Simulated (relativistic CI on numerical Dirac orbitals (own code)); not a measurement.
Electric-dipole lines of Rg10+

Method of calculation: Dirac-Coulomb-Breit CI, separate exchange-only KLI orbitals for each configuration, a model potential for QED, unscaled Slater integrals (own radial code, finite nucleus).

Configuration list (outside the closed core [Xe] 4f14 5d10): 5f14 6s2 6p6 6d, 5f14 6s2 6p6 7s, 5f14 6s2 6p6 6f, 5f14 6s2 6p6 7p, 5f14 6s2 6p5 6d2, 5f14 6s2 6p6 6g, 5f14 6s2 6p6 7d, 5f14 6s2 6p6 8s, 5f14 6s2 6p6 5g, 5f14 6s2 6p5 6d 6f, 5f13 6s2 6p6 6d2, 5f14 6s2 6p6 8p, 5f14 6s 6p6 6d2, 5f14 6s2 6p5 6d 7s, 5f14 6s2 6p6 7f, 5f13 6s2 6p6 6d 5g, 5f13 6s2 6p6 6d 7s, 5f14 6s2 6p6 9s, 5f14 6s2 6p5 6d 6g, 5f14 6s2 6p5 6d 7p, 5f14 6s 6p6 6d 6f, 5f13 6s2 6p6 6d 7p. Double excitations out of closed p, d and f shells are left out; levels of such configurations are missing from the list, as are those of other unlisted configurations, and high levels can miss mixing partners.

| λ vac (Å) | Lower | Upper | A (s⁻¹) | E lower (cm⁻¹) | E upper (cm⁻¹) |
| --- | --- | --- | --- | --- | --- |
| 120.18 | 5f14 6s2 6p6 7s 2S_1/2 [3] | 5f14 6s2 6p5 6d 7s 2P°_3/2 [378] | 4.57e+11 | 153501 | 985594 |
| 121.79 | 5f14 6s2 6p6 7s 2S_1/2 [3] | 5f14 6s2 6p5 6d 7s 2P°_1/2 [376] | 9.17e+11 | 153501 | 974560 |
| 122.30 | 5f14 6s2 6p6 7s 2S_1/2 [3] | 5f14 6s2 6p5 6d 7s 4D°_3/2 [372] | 4.29e+11 | 153501 | 971195 |
| 122.74 | 5f14 6s2 6p6 6d 2D_3/2 [1] | 5f14 6s2 6p5 6d2 2D°_3/2 [216] | 5.67e+11 | 0 | 814745 |
| 122.99 | 5f14 6s2 6p6 6d 2D_5/2 [2] | 5f14 6s2 6p5 6d2 2F°_7/2 [261] | 3.71e+11 | 37208 | 850309 |
| 123.71 | 5f14 6s2 6p6 6d 2D_5/2 [2] | 5f14 6s2 6p5 6d2 2P°_3/2 [254] | 3.26e+11 | 37208 | 845572 |
| 124.42 | 5f14 6s2 6p6 6d 2D_5/2 [2] | 5f14 6s2 6p5 6d2 2D°_5/2 [248] | 5.67e+11 | 37208 | 840966 |
| 125.36 | 5f14 6s2 6p6 6d 2D_5/2 [2] | 5f14 6s2 6p5 6d2 4D°_7/2 [243] | 1.52e+11 | 37208 | 834891 |
| 130.08 | 5f14 6s2 6p6 6d 2D_3/2 [1] | 5f14 6s2 6p5 6d2 4G°_5/2 [169] | 1.94e+11 | 0 | 768732 |
| 151.67 | 5f14 6s2 6p6 7p 2P°_1/2 [4] | 5f13 6s2 6p6 6d 7p 2D_3/2 [337] | 2.20e+11 | 266613 | 925946 |
| 152.60 | 5f14 6s2 6p6 7s 2S_1/2 [3] | 5f13 6s2 6p6 6d 7s 2P°_3/2 [209] | 2.27e+11 | 153501 | 808825 |
| 154.78 | 5f14 6s2 6p6 6d 2D_3/2 [1] | 5f13 6s2 6p6 6d2 2F°_5/2 [98] | 8.99e+10 | 0 | 646073 |
| 155.06 | 5f14 6s2 6p6 6d 2D_5/2 [2] | 5f13 6s2 6p6 6d2 2D°_5/2 [133] | 1.39e+11 | 37208 | 682122 |
| 156.21 | 5f14 6s2 6p6 6d 2D_5/2 [2] | 5f13 6s2 6p6 6d2 2F°_7/2 [131] | 1.59e+11 | 37208 | 677357 |
| 156.72 | 5f14 6s2 6p6 6d 2D_3/2 [1] | 5f13 6s2 6p6 6d2 2F°_5/2 [89] | 1.23e+11 | 0 | 638063 |
| 157.02 | 5f14 6s2 6p6 6d 2D_3/2 [1] | 5f13 6s2 6p6 6d2 2D°_3/2 [88] | 1.50e+11 | 0 | 636879 |
| 177.10 | 5f14 6s2 6p6 6d 2D_3/2 [1] | 5f14 6s2 6p5 6d 7s 2F°_5/2 [45] | 6.29e+10 | 0 | 564637 |
| 178.04 | 5f14 6s2 6p6 6d 2D_5/2 [2] | 5f14 6s2 6p5 6d 7s 2F°_7/2 [59] | 6.87e+10 | 37208 | 598865 |
| 200.68 | 5f14 6s2 6p6 7p 2P°_3/2 [5] | 5f14 6s2 6p5 6d 7p 2D_5/2 [288] | 1.76e+11 | 374280 | 872588 |
| 201.30 | 5f14 6s2 6p6 7p 2P°_1/2 [4] | 5f14 6s2 6p5 6d 7p 2D_3/2 [165] | 1.24e+11 | 266613 | 763378 |
| 201.84 | 5f14 6s2 6p6 7s 2S_1/2 [3] | 5f14 6s2 6p5 6d 7s 2P°_3/2 [102] | 1.51e+11 | 153501 | 648948 |
| 202.27 | 5f14 6s2 6p6 6d 2D_3/2 [1] | 5f14 6s2 6p5 6d2 2F°_5/2 [31] | 1.96e+11 | 0 | 494378 |
| 202.69 | 5f14 6s2 6p6 7p 2P°_3/2 [5] | 5f14 6s2 6p5 6d 7p 2P_3/2 [283] | 1.97e+11 | 374280 | 867640 |
| 205.19 | 5f14 6s2 6p6 6d 2D_5/2 [2] | 5f14 6s2 6p5 6d2 2P°_3/2 [36] | 1.14e+11 | 37208 | 524553 |
| 211.51 | 5f14 6s2 6p6 6d 2D_5/2 [2] | 5f14 6s2 6p5 6d2 2F°_7/2 [34] | 1.08e+11 | 37208 | 509994 |
| 216.72 | 5f14 6s2 6p5 6d2 4F°_5/2 [8] | 5f14 6s2 6p5 6d 6f 4G_7/2 [257] | 1.09e+11 | 387633 | 849065 |
| 218.17 | 5f14 6s2 6p5 6d2 4G°_7/2 [9] | 5f13 6s2 6p6 6d 7p 2G_9/2 [267] | 7.74e+10 | 394400 | 852753 |
| 219.16 | 5f14 6s2 6p5 6d2 2F°_5/2 [31] | 5f14 6s2 6p5 6d 6f 2G_7/2 [355] | 1.37e+11 | 494378 | 950669 |
| 219.35 | 5f14 6s2 6p5 6d2 4G°_9/2 [13] | 5f14 6s2 6p5 6d 6f 4G_11/2 [290] | 4.85e+10 | 418906 | 874805 |
| 220.05 | 5f14 6s2 6p5 6d2 4D°_1/2 [6] | 5f14 6s2 6p5 6d 6f 4F_3/2 [238] | 1.23e+11 | 377972 | 832419 |
| 221.02 | 5f14 6s2 6p5 6d2 4D°_7/2 [12] | 5f14 6s2 6p5 6d 6f 4F_9/2 [284] | 7.40e+10 | 416658 | 869097 |
| 221.26 | 5f14 6s2 6p5 6d2 4G°_9/2 [13] | 5f14 6s2 6p5 6d 6f 2H_11/2 [285] | 1.06e+11 | 418906 | 870867 |
| 222.25 | 5f14 6s2 6p5 6d2 4G°_11/2 [17] | 5f14 6s2 6p5 6d 6f 4H_13/2 [295] | 1.04e+11 | 428713 | 878650 |
| 222.50 | 5f14 6s2 6p5 6d2 4G°_7/2 [9] | 5f14 6s2 6p5 6d 6f 4G_9/2 [252] | 5.51e+10 | 394400 | 843844 |
| 224.17 | 5f14 6s2 6p5 6d2 2G°_9/2 [27] | 5f14 6s2 6p5 6d 6f 2H_11/2 [334] | 1.89e+11 | 472243 | 918332 |
| 224.67 | 5f14 6s2 6p5 6d2 4G°_11/2 [17] | 5f14 6s2 6p5 6d 6f 4H_13/2 [289] | 8.33e+10 | 428713 | 873805 |
| 224.87 | 5f14 6s2 6p6 6f 2F°_7/2 [19] | 5f14 6s2 6p5 6d 6f 2G_9/2 [298] | 8.44e+10 | 437691 | 882395 |
| 225.28 | 5f14 6s2 6p5 6d2 2H°_11/2 [25] | 5f14 6s2 6p5 6d 6f 2I_13/2 [323] | 2.05e+11 | 458550 | 902434 |
| 226.29 | 5f14 6s2 6p5 6d2 2G°_9/2 [24] | 5f14 6s2 6p5 6d 6f 4G_11/2 [310] | 1.43e+11 | 450431 | 892336 |
| 227.60 | 5f14 6s2 6p5 6d2 2F°_7/2 [34] | 5f14 6s2 6p5 6d 6f 2G_9/2 [352] | 2.28e+11 | 509994 | 949355 |
| 237.44 | 5f14 6s2 6p5 6d2 2F°_7/2 [28] | 5f14 6s2 6p5 6d 6f 2G_9/2 [312] | 8.58e+10 | 475632 | 896787 |
| 240.25 | 5f14 6s2 6p5 6d2 4D°_5/2 [10] | 5f14 6s2 6p5 6d 6f 2G_7/2 [226] | 5.87e+10 | 408056 | 824285 |
| 240.81 | 5f14 6s2 6p5 6d2 4G°_9/2 [13] | 5f14 6s2 6p5 6d 6f 2H_11/2 [241] | 4.76e+10 | 418906 | 834178 |
| 382.61 | 5f14 6s2 6p6 7p 2P°_1/2 [4] | 5f14 6s2 6p6 7d 2D_3/2 [37] | 2.81e+10 | 266613 | 527975 |
| 591.76 | 5f14 6s2 6p6 7p 2P°_3/2 [5] | 5f14 6s2 6p6 7d 2D_5/2 [39] | 1.55e+10 | 374280 | 543267 |

Terms are leading LS components. Brackets give the number of a level in order of energy, since labels repeat. The list gives strong lines, with weight on those to low levels, without lines whose two gauges differ by over a factor of 2.5, among the lowest 400 of 928 levels, so that lines to higher ones, which can be the strongest, are missing. Levels whose partners in the same complex of configurations lie outside the list can be far off, and so can their lines. Rates are taken at the computed energies, electric ones in the length gauge.

At this charge transitions that keep the count of f electrons are usually good to a few per cent. Terms inside the open d or f shell come out 10 to 20 % too wide with unscaled integrals. Levels and lines within the n = 5 or 6 shells can be off by up to 10 % or somewhat more, and those that change n by about 2 %, since core polarisation is missing. Levels that differ in their count of f electrons can be misplaced by several ten thousand cm⁻¹, since the correlation energy of f electrons is missing or only estimated; rates across such gaps can be off by orders of magnitude.

LS names give the leading component of a level, which can be under half, so a name can repeat, a term be missing and a line seem to break the LS rules.

Time and hardware: the calculation behind this took 5 s on one thread of AMD EPYC 7R43 (Zen 3). The host was shared with other jobs.
